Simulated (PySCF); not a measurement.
Cl$_{2}$La, doublet, geometry from GFN2-xTB (such geometries of metal compounds can be far from the true shape) (the multiplicity is a formal guess) (core potentials on La).

Input for PySCF:
```python
from pyscf import gto, scf, dft, solvent

mol = gto.Mole()
mol.atom = '''
    La    0.355228    0.093916    0.429402
    Cl    0.865797    0.173545   -2.001172
    Cl   -2.056856   -0.488439    0.561413
'''
mol.basis = 'def2-svp'
mol.ecp = {'La': 'def2-svp'}
mol.charge = 0
mol.spin = 1
mol.verbose = 3
mol.build()

mf = dft.UKS(mol)
mf.xc = 'b3lyp'
mf = mf.PCM()
mf.with_solvent.method = 'IEF-PCM'
mf.with_solvent.eps = 46.826
mf.kernel()
mf.analyze()
```

**Question.** Give the nuclear repulsion energy at the level B3LYP/def2-SVP, IEF-PCM(dimethylsulfoxide) in PySCF.

**Answer.** 118.4322 Eh

**Question.** What is the computed number of basis functions (B3LYP/def2-SVP, IEF-PCM(dimethylsulfoxide))?

**Answer.** 68

**Question.** Predict the <S^2> from B3LYP/def2-SVP, IEF-PCM(dimethylsulfoxide).

**Answer.** 0.751

**Question.** What is the computed total energy (B3LYP/def2-SVP, IEF-PCM(dimethylsulfoxide))?

**Answer.** -951.902842 Ha

These values belong to the state on which the SCF converged, which isn't shown to be the lowest.
